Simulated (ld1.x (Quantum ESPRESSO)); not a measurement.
## Pseudopotential generation for americium (Am): ultrasoft, PBE, non-relativistic.

Am, ultrasoft, made with ld1.x (Quantum ESPRESSO) 7.5 (PBE, non-relativistic). Core [Xe] 4f14 5d10, reference 5f7 6s2 6p6 6d0 7s2 7p0. Waves: 6s (bound): rcut 2.25, rcutus 2.60 bohr; 7s (bound): rcut 2.25, rcutus 2.60 bohr; 6p (bound): rcut 2.40, rcutus 2.60 bohr; 7p (bound, empty): rcut 2.40, rcutus 2.60 bohr; 6d (bound, empty): rcut 2.95, rcutus 3.30 bohr; 6d channel at 0.5 Ry: rcut 2.95, rcutus 3.30 bohr; 5f (bound): rcut 0.95, rcutus 1.30 bohr; 5f channel at 0.05 Ry: rcut 0.95, rcutus 1.30 bohr. Local part: all-electron potential smoothed inside 3.10 bohr (lloc = -1). Core correction: Bessel-smoothed model core inside 1.10 bohr. Augmentation charge: built from norm-conserving waves at rcut, not smoothed further.

All-electron outer shells of the reference configuration (PBE, non-relativistic, ld1.x):

| shell | level (eV) | outermost node (bohr) | outermost maximum (bohr) |
| --- | --- | --- | --- |
| 5p | -209.82 | 0.41 | 0.70 |
| 5d | -115.89 | 0.41 | 0.75 |
| 6s | -35.81 | 0.84 | 1.47 |
| 6p | -21.40 | 0.88 | 1.62 |
| 5f | -9.27 | 0.40 | 0.91 |
| 7s | -3.24 | 1.96 | 4.14 |
| 6d | -2.63 | 1.00 | 2.27 |
| 7p | -1.35 | 2.27 | 5.25 |

Problem. Is the overlap operator S = 1 + Σ q|β⟩⟨β| positive definite (Bessel basis up to 400 Ry)?

Solution. Yes: its lowest eigenvalue is 0.10 (s channel).

Its largest configuration-test error is +542 meV (5f7 6s2 6p6 6d0 7s1 7p0). Test run stopped at test 2 of 7 (negative rho).

An occupied level of the Bessel-basis test differs from the generator's by 1.07 Ry, so cutoffs and ghosts were not judged. The potential misses its own reference levels by up to 1.3 eV, so it is not fit for use.

Run time: the run behind this took 1.3 s of wall time on one thread (processor not recorded).
